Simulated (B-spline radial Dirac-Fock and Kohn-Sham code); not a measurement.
# Hs⁶⁺ 4f7/2: cross section and angular parameters

System: hassium as Hs⁶⁺, [Rn] 5f14 6d2 (predicted ground configuration); threshold 922.1 eV (orbital energy of the model). Method: Dirac-Hartree-Slater photoionisation with a Latter tail; cross sections with all multipoles, angular parameters from the dipole term and its interference with E2. Computed with a radial atomic solver.

For linearly polarised light dσ/dΩ = σ/(4π) [1 + β P₂(cos θ) + (δ + γ cos²θ) sin θ cos φ], with θ from the polarisation vector and φ the angle between the beam and the projection of the electron momentum on the plane normal to the polarisation.

```tsv
hν (eV)	σ (kb)	β	γ	δ
931	1310	1.080	0.042	-0.003
1000	2110	0.662	-0.010	-0.003
1810	528	0.782	-0.096	0.023
1980	416	0.848	-0.075	0.034
2000	405	0.855	-0.072	0.035
2470	224	0.969	0.022	0.061
2530	209	0.979	0.036	0.064
4020	49.5	1.071	0.419	0.125
4100	46.4	1.071	0.439	0.128
5414.7	?	?	?	?
12000	0.952	0.866	1.716	0.378
12300	0.864	0.858	1.746	0.387
13000	0.694	0.841	1.811	0.408
15000	0.391	0.795	1.976	0.466
```

Task: Give the values at Cr Kα (5414.7 eV).

Result: σ = 18.2 kb, β = 1.054, γ = 0.744, δ = 0.172.
